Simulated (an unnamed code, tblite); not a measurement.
M(CO)(SMe) with several metals: vertical IE (eV) at several levels, gas phase, relaxed structures; the unnamed code, xTB through tblite. Core potentials for Ag, Au in the def2 sets, no spin–orbit coupling. Raw xTB energies of ions are shifted by several eV. Names give formal oxidation states. The structures are stationary points that may keep the symmetry of their start.

```tsv
species	state	geometry	GFN1-xTB	PBE-D4/def2-TZVP	r2SCAN-D4/def2-TZVP	PBE0-D4/def2-TZVP
Cu(CO)(SMe) (C2H3CuOS)	singlet to doublet	r2SCAN-D4/def2-SVP	13.88	8.05	8.02	7.93
Au(CO)(SMe) (C2H3AuOS)	singlet to doublet	PBE-D4/def2-SVP	13.93	8.24	8.20	8.16
```

Estimate the rows for Ag(CO)(SMe) (C2H3AgOS) (singlet to doublet, PBE0-D4/def2-SVP geometry).


| species | state | geometry | GFN1-xTB | PBE-D4/def2-TZVP | r2SCAN-D4/def2-TZVP | PBE0-D4/def2-TZVP |
| --- | --- | --- | --- | --- | --- | --- |
| Ag(CO)(SMe) (C2H3AgOS) | singlet to doublet | PBE0-D4/def2-SVP | 13.51 | 7.83 | 7.76 | 7.70 |

Over the 3 species that have every level, the mean is 13.77 at GFN1-xTB, 8.04 at PBE-D4/def2-TZVP, 8.00 at r2SCAN-D4/def2-TZVP, 7.93 at PBE0-D4/def2-TZVP.

Cost: 41 timed runs behind this (inputs of 8 atoms) took up to 36 s of wall time each (median 3 s), on 1 to 4 threads of various AMD EPYC and Arm Neoverse processors. The hosts were shared, and the unnamed code was a development build.
